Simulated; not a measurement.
Problem. The mean radii <r> (bohr) of the occupied orbitals of an atom or ion are listed with their occupations. All-electron calculation, Dirac Kohn-Sham, LDA (Slater exchange, Perdew-Zunger correlation), spin-unpolarised, spherical densities, finite nucleus; Fermi nuclear charge, rms radius of each element as measured or else 0.836 A^(1/3) + 0.57 fm. Program: a radial shooting solver on a logarithmic mesh with Libxc functionals.

| orbital | occ. | <r> |
|---|---|---|
| 1s1/2 | 2 | 0.01125 |
| 2s1/2 | 2 | 0.04628 |
| 2p1/2 | 2 | 0.03663 |
| 2p3/2 | 4 | 0.04864 |
| 3s1/2 | 2 | 0.1215 |
| 3p1/2 | 2 | 0.1130 |
| 3p3/2 | 4 | 0.1345 |
| 3d3/2 | 4 | 0.1151 |
| 3d5/2 | 6 | 0.1211 |
| 4s1/2 | 2 | 0.2614 |
| 4p1/2 | 2 | 0.2576 |
| 4p3/2 | 4 | 0.2979 |
| 4d3/2 | 4 | 0.2905 |
| 4d5/2 | 6 | 0.3018 |
| 4f5/2 | 6 | 0.2827 |
| 4f7/2 | 8 | 0.2880 |
| 5s1/2 | 2 | 0.5257 |
| 5p1/2 | 2 | 0.5385 |
| 5p3/2 | 4 | 0.6222 |
| 5d3/2 | 4 | 0.6726 |
| 5d5/2 | 6 | 0.7002 |
| 6s1/2 | 1 | 1.135 |
| 6p1/2 | 2 | 1.241 |
| 6p3/2 | 4 | 1.493 |
| 5f5/2 | 6 | 0.9132 |
| 5f7/2 | 8 | 0.9396 |
| 7s1/2 | 2 | 2.758 |
| 6d3/2 | 1 | 2.076 |

Name the element and its charge. Open shells, if any, fill j = l - 1/2 first.

Solution. Z = 104, rutherfordium, charge +2: Rf2+ in [Xe] 4f14 5d10 5f14 6s1 6p6 7s2 6d1. The 1s radius gives Z: for a bare nucleus <r> = (2 gamma + 1)/(2Z) with gamma = sqrt(1 - (Z/c)^2), 0.01107 bohr for Z = 104, and screening makes it slightly larger (0.01125 here). The occupations add up to 102, and the charge is Z minus that.

Cost: the calculation behind this needed 0.3 s of wall time on one thread (processor not recorded).
